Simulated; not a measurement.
The numbers below are computed, except where a source is named.
Species: Al2+. Configuration: [He] 2s1.75 2p6 3s1 3d0.25 (fractional occupations, a model configuration).

Code: a radial shooting solver on a logarithmic mesh with Libxc functionals. Model: Dirac Kohn-Sham, OLYP, spin-unpolarised, spherical densities, finite nucleus; open shells are shared between the two j in proportion to 2j + 1; Fermi nuclear charge, rms radius 3.061 fm.

Energy parts (eV):
total: -6552.455
kinetic: 6567.809
electron-nucleus: -15409.476
Hartree: 2776.503
exchange-correlation: -487.291

Orbitals (lengths in bohr, moments of r in powers of bohr; r(max) is where P^2 peaks):
orbital,occ.,eigenvalue (eV),r(max),<1/r>,<r^2>,<r^4>
1s1/2,2,-1539.445,0.07836,12.64,0.01944,0.0009812
2s1/2,1.75,-134.7299,0.4946,2.365,0.4573,0.3881
2p1/2,2,-96.3970,0.4253,2.246,0.4399,0.4331
2p3/2,4,-95.9441,0.4269,2.236,0.4429,0.4386
3s1/2,1,-24.8444,1.880,0.6277,5.349,45.53
3d3/2,0.1,-10.2549,2.799,0.3531,13.86,332.3
3d5/2,0.15,-10.2541,2.799,0.3530,13.87,332.4

The highest occupied level is 3d5/2 at -10.254 eV. Summed over all electrons, <r^2> = 12.31 bohr^2, which gives a Langevin (diamagnetic) susceptibility term of -9.75 x 10^-6 cm^3/mol. The electron density at the nucleus is 1489 e/bohr^3.

The calculation behind this took 0.07 s (wall time) on one thread (processor not recorded).
